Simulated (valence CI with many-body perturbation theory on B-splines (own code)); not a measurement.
**Rf²²⁺: electric-dipole lines**

Calculated by configuration interaction combined with many-body perturbation theory (CI+MBPT): four valence electrons over a frozen Dirac-Fock core [Xe] 4f14 5d10, radial functions for each j: 8 s, 8 p, 9 d, 9 f, 6 g, 3 h, 2 i, with the one-electron correlation potential Σ1 (screened to all orders), the two-electron term Σ2, the three-electron term Σ3, Breit, model QED; selected single and double excitations, second order for the rest (own B-spline code, finite nucleus).

No measured levels were compared; by estimate terms of the open shell hold to a few per cent of their energy, and close levels can change places; configurations with another count of f electrons can be misplaced by thousands of cm⁻¹. Core correlation moves these levels by up to 15000 cm⁻¹, and in measured spectra 5 to 20 % of such shifts remained as error; rates that hang on mixing are uncertain with them. The start configuration was taken from a lighter ion of the sequence.

Lines 151 to 200 of 206 in falling wavelength, among levels below 200210 cm⁻¹, chosen from the strongest by gf and those to the six lowest levels. Wavelengths and rates use the calculated energies, so an error of 2000 cm⁻¹ moves a line at 71.26 nm by 1.4 % and its rate by three times that or more. Electric multipoles are in the length gauge, E1 and E2 with the static RPA response of the core. Weak lines are less certain than strong ones. Lines between different terms over intervals too small for the method are left out, as are lines whose strength nearly cancels. Where a level lies close to another of its J and parity, the split of strength between their lines is uncertain. The highest levels of a list are the least certain.

Levels are named by their leading jj configuration (3d3/2^4 stands for four electrons in 3d with j = 3/2), which in mixed levels can hold well under half, so a name can repeat and another be missing. Letters in brackets count levels of one name in rising energy.

| λ vac (nm) | Upper | Lower | A (s⁻¹) | S (a.u.) with core polarisation | S without |
| --- | --- | --- | --- | --- | --- |
| 71.26 | (5f5/2 5f7/2^2 6s) J=5 [a] | (5f5/2 5f7/2 6s^2) J=5 | 2.33e+05 | 4.58e-04 | 6.82e-04 |
| 70.99 | (5f5/2 5f7/2^2 6s) J=3 [a] | (5f5/2 5f7/2 6s^2) J=3 | 1.80e+05 | 2.22e-04 | 3.20e-04 |
| 70.92 | (5f5/2^2 5f7/2 6s) J=5 [b] | (5f5/2^2 6s^2) J=4 | 5.87e+04 | 1.14e-04 | 1.64e-04 |
| 70.91 | (5f5/2 5f7/2^2 6s) J=3 [a] | (5f5/2 5f7/2 6s^2) J=4 | 3.77e+02 | 4.65e-07 | 5.57e-07 |
| 70.89 | (5f5/2 5f7/2^2 6s) J=2 [a] | (5f5/2 5f7/2 6s^2) J=3 | 3.31e+05 | 2.91e-04 | 4.26e-04 |
| 70.48 | (5f5/2 5f7/2^2 6s) J=7 [c] | (5f5/2 5f7/2 6s^2) J=6 | 1.66e+06 | 4.30e-03 | 6.32e-03 |
| 70.15 | (5f5/2 5f7/2^2 6s) J=4 [a] | (5f5/2 5f7/2 6s^2) J=5 | 1.40e+04 | 2.15e-05 | 3.20e-05 |
| 69.91 | (5f5/2 5f7/2^2 6s) J=4 [b] | (5f5/2 5f7/2 6s^2) J=3 | 4.66e+04 | 7.06e-05 | 1.06e-04 |
| 69.88 | (5f5/2 5f7/2^2 6s) J=1 [a] | (5f5/2^2 6s^2) J=0 | 2.97e+05 | 1.50e-04 | 2.26e-04 |
| 69.82 | (5f5/2 5f7/2^2 6s) J=4 [b] | (5f5/2 5f7/2 6s^2) J=4 | 4.13e+04 | 6.24e-05 | 8.74e-05 |
| 69.01 | (5f5/2^2 5f7/2 6s) J=3 [c] | (5f5/2^2 6s^2) J=2 | 2.49e+05 | 2.82e-04 | 4.13e-04 |
| 68.61 | (5f5/2 5f7/2^2 6s) J=4 [c] | (5f5/2 5f7/2 6s^2) J=3 | 2.87e+03 | 4.12e-06 | 6.77e-06 |
| 68.59 | (5f5/2 5f7/2^2 6s) J=5 [b] | (5f5/2 5f7/2 6s^2) J=4 | 5.62e+05 | 9.84e-04 | 1.46e-03 |
| 68.53 | (5f5/2 5f7/2^2 6s) J=4 [c] | (5f5/2 5f7/2 6s^2) J=4 | 1.88e+04 | 2.68e-05 | 4.15e-05 |
| 67.90 | (5f5/2 5f7/2^2 6s) J=6 [b] | (5f5/2 5f7/2 6s^2) J=5 | 1.80e+05 | 3.61e-04 | 5.24e-04 |
| 67.69 | (5f5/2^2 5f7/2 6s) J=4 [b] | (5f5/2^2 6s^2) J=4 | 2.16e+05 | 2.97e-04 | 4.43e-04 |
| 67.41 | (5f5/2^2 5f7/2 6s) J=2 [c] | (5f5/2^2 6s^2) J=2 | 5.12e+04 | 3.87e-05 | 5.38e-05 |
| 66.83 | (5f5/2^2 5f7/2 6s) J=1 [b] | (5f5/2^2 6s^2) J=2 | 4.69e+02 | 2.07e-07 | 5.30e-07 |
| 66.67 | (5f5/2 5f7/2^2 6s) J=3 [b] | (5f5/2 5f7/2 6s^2) J=3 | 9.50e+04 | 9.72e-05 | 1.36e-04 |
| 66.59 | (5f5/2 5f7/2^2 6s) J=3 [b] | (5f5/2 5f7/2 6s^2) J=4 | 1.97e+05 | 2.01e-04 | 2.93e-04 |
| 66.52 | (5f5/2 5f7/2^2 6s) J=4 [b] | (5f5/2 5f7/2 6s^2) J=5 | 3.43e+04 | 4.48e-05 | 6.40e-05 |
| 66.07 | (5f5/2^2 5f7/2 6s) J=4 [c] | (5f5/2^2 6s^2) J=4 | 6.10e+04 | 7.81e-05 | 1.17e-04 |
| 66.07 | (5f5/2 5f7/2^2 6s) J=5 [c] | (5f5/2 5f7/2 6s^2) J=4 | 2.77e+04 | 4.34e-05 | 6.10e-05 |
| 65.65 | (5f5/2^2 5f7/2 6s) J=3 [b] | (5f5/2^2 6s^2) J=4 | 1.62e+04 | 1.59e-05 | 2.49e-05 |
| 65.60 | (5f5/2 5f7/2^2 6s) J=1 [b] | (5f5/2^2 6s^2) J=0 | 6.39e+05 | 2.67e-04 | 3.97e-04 |
| 65.40 | (5f5/2 5f7/2^2 6s) J=5 [b] | (5f5/2 5f7/2 6s^2) J=5 | 4.82e+03 | 7.32e-06 | 1.19e-05 |
| 65.35 | (5f5/2 5f7/2^2 6s) J=4 [c] | (5f5/2 5f7/2 6s^2) J=5 | 1.99e+04 | 2.47e-05 | 3.49e-05 |
| 64.72 | (5f5/2 5f7/2^2 6s) J=2 [b] | (5f5/2 5f7/2 6s^2) J=3 | 4.18e+05 | 2.80e-04 | 4.06e-04 |
| 64.61 | (5f5/2^2 5f7/2 6s) J=3 [d] | (5f5/2^2 6s^2) J=2 | 3.73e+05 | 3.48e-04 | 5.04e-04 |
| 63.89 | (5f5/2 5f7/2^2 6s) J=6 [c] | (5f5/2 5f7/2 6s^2) J=5 | 1.43e+06 | 2.40e-03 | 3.53e-03 |
| 63.73 | (5f5/2^2 5f7/2 6s) J=3 [c] | (5f5/2^2 6s^2) J=4 | 4.83e+04 | 4.32e-05 | 6.41e-05 |
| 63.72 | (5f5/2 5f7/2^2 6s) J=4 [d] | (5f5/2 5f7/2 6s^2) J=3 | 2.47e+05 | 2.84e-04 | 4.08e-04 |
| 63.66 | (5f5/2 5f7/2^2 6s) J=4 [d] | (5f5/2 5f7/2 6s^2) J=4 | 3.34e+05 | 3.82e-04 | 5.58e-04 |
| 63.24 | (5f5/2^2 5f7/2 6s) J=1 [c] | (5f5/2^2 6s^2) J=2 | 3.05e+06 | 1.14e-03 | 1.67e-03 |
| 63.11 | (5f5/2 5f7/2^2 6s) J=5 [c] | (5f5/2 5f7/2 6s^2) J=5 | 6.25e+05 | 8.53e-04 | 1.25e-03 |
| 62.96 | (5f5/2^2 5f7/2 6s) J=2 [d] | (5f5/2^2 6s^2) J=2 | 1.75e+05 | 1.08e-04 | 1.62e-04 |
| 62.41 | (5f5/2^2 5f7/2 6s) J=5 [c] | (5f5/2^2 6s^2) J=4 | 3.41e+05 | 4.50e-04 | 6.63e-04 |
| 60.90 | (5f5/2 5f7/2^2 6s) J=4 [d] | (5f5/2 5f7/2 6s^2) J=5 | 4.31e+04 | 4.33e-05 | 6.03e-05 |
| 59.96 | (5f5/2^2 5f7/2 6s) J=3 [d] | (5f5/2^2 6s^2) J=4 | 1.16e+05 | 8.67e-05 | 1.23e-04 |
| 59.21 | (5f5/2^2 5f7/2 6s) J=5 [d] | (5f5/2^2 6s^2) J=4 | 3.96e+05 | 4.46e-04 | 6.44e-04 |
| 58.35 | (5f5/2 5f7/2^2 6s) J=3 [a] | (5f5/2^2 6s^2) J=2 | 4.54e+05 | 3.11e-04 | 4.63e-04 |
| 58.27 | (5f5/2 5f7/2^2 6s) J=2 [a] | (5f5/2^2 6s^2) J=2 | 8.42e+03 | 4.11e-06 | 5.80e-06 |
| 57.31 | (5f5/2^2 5f7/2 6s) J=4 [d] | (5f5/2^2 6s^2) J=4 | 9.85e+05 | 8.23e-04 | 1.20e-03 |
| 56.95 | (5f5/2 5f7/2^2 6s) J=5 [a] | (5f5/2^2 6s^2) J=4 | 6.43e+04 | 6.44e-05 | 9.54e-05 |
| 56.47 | (5f5/2 5f7/2^2 6s) J=1 [a] | (5f5/2^2 6s^2) J=2 | 5.77e+05 | 1.54e-04 | 2.29e-04 |
| 56.23 | (5f5/2 5f7/2^2 6s) J=4 [a] | (5f5/2^2 6s^2) J=4 | 3.61e+04 | 2.85e-05 | 4.37e-05 |
| 55.39 | (5f5/2 5f7/2^2 6s) J=3 [b] | (5f5/2^2 6s^2) J=2 | 9.75e+04 | 5.72e-05 | 8.59e-05 |
| 54.53 | (5f5/2 5f7/2^2 6s) J=3 [a] | (5f5/2^2 6s^2) J=4 | 3.69e+05 | 2.07e-04 | 3.05e-04 |
| 54.04 | (5f5/2 5f7/2^2 6s) J=2 [b] | (5f5/2^2 6s^2) J=2 | 5.00e+05 | 1.95e-04 | 2.89e-04 |
| 53.88 | (5f5/2 5f7/2^2 6s) J=4 [b] | (5f5/2^2 6s^2) J=4 | 2.36e+05 | 1.64e-04 | 2.43e-04 |

Timing: the calculation behind this took 7.4 min (wall time) on one thread of Arm Neoverse V1. The host was shared, so the time is rough.
